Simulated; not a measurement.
Correlation energies of `O=C=[N][Ga]([N]=C=O)[N]=C=O` by basis set

```xyz
10

O     0.245    3.620    1.601
C     0.068    2.493    1.380
N    -0.144    1.318    1.226
Ga    0.000    0.000    0.000
N    -0.531   -1.677    0.411
C    -1.005   -2.327    1.307
O    -1.458   -3.015    2.125
N     0.675    0.358   -1.636
C     0.936   -0.167   -2.688
O     1.213   -0.604   -3.727
```

Charge 0, multiplicity 1. Correlated methods include outer-core shells of Ga, which these sets cover unevenly. Scalar relativity is left out up to krypton. The structure was optimised at the PBE0-D4/def2-TZVP level. It is one conformer, not always the lowest. Frozen core, restricted reference, the Gaussian-basis code of the program.

```tsv
basis	HF (Eh)	MP2 corr.	CCSD corr.	(T)	CCSD(T) total
def2-SVP	-2424.29540	-1.55905	-1.54287	-0.06455	-2425.90282
def2-TZVPP	-2425.14877	-1.88804	-1.85881	-0.09585	-2427.10343
def2-QZVPP	-2425.21029	-2.25690	–	–	–
```

Wall times of runs on this molecule (10 atoms): PBE0-D4/def2-SVP single point, 4.6 s on 2 threads; PBE0-D4/def2-TZVP vibrational analysis, 3.5 min on one NVIDIA H100 GPU, with 2 threads. The processor was AMD EPYC 7R13. The hosts and some GPUs were shared with other jobs. The program was a development build.
